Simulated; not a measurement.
The mendelevium ion Md39+, 62 electrons, occupied as [Kr] 4d10 4f14 5s2.

Method: scalar-relativistic Kohn-Sham, SCAN, spin-polarised, spherical densities, finite nucleus; meta-GGA in the generalised Kohn-Sham scheme; Fermi nuclear charge, rms radius 5.89 fm (estimated from 0.836 A^(1/3) + 0.57 fm); computed with a radial shooting solver on a logarithmic mesh with Libxc functionals.

Energy parts (hartree):
| part | energy |
|---|---|
| total | -34843.9245 |
| kinetic | 42976.6398 |
| electron-nucleus | -86789.5470 |
| Hartree | 9476.4705 |
| exchange-correlation | -507.4878 |

Orbitals (lengths in bohr, moments of r in powers of bohr):
\begin{tabular}{lrrr}
orbital & occ. & eigenvalue (hartree) & <r^4> \\ \hline
1s & 2 & -5429.094 & 1.171e-07 \\
2s & 2 & -1095.006 & 0.00001521 \\
2p & 6 & -885.8000 & 0.00001543 \\
3s & 2 & -320.7705 & 0.0005306 \\
3p & 6 & -263.6416 & 0.0006853 \\
3d & 10 & -221.1584 & 0.0005361 \\
4s & 2 & -120.0363 & 0.009845 \\
4p & 6 & -101.1351 & 0.01401 \\
4d & 10 & -84.66717 & 0.01644 \\
4f & 14 & -68.42429 & 0.01484 \\
5s & 2 & -59.30156 & 0.1140 \\
\end{tabular}

The highest occupied level is 5s at -1613.7 eV. Summed over all electrons, <r^2> = 4.081 bohr^2, which gives a Langevin (diamagnetic) susceptibility term of -3.23 x 10^-6 cm^3/mol. The density falls to 0.001 e/bohr^3 at r = 1.12 bohr. For comparison, the ionisation energy in NIST's Atomic Spectra Database is 1620 eV (theoretical). In exact Kohn-Sham theory the highest level is minus the ionisation energy, but local and semilocal functionals leave it too shallow, through self-interaction and a potential that decays too fast; potentials with the right tail come closer.

Beside tabulated values, note that scalar-relativistic runs lack spin-orbit coupling.

Run time: the calculation behind this needed 0.23 s on one thread (processor not recorded).
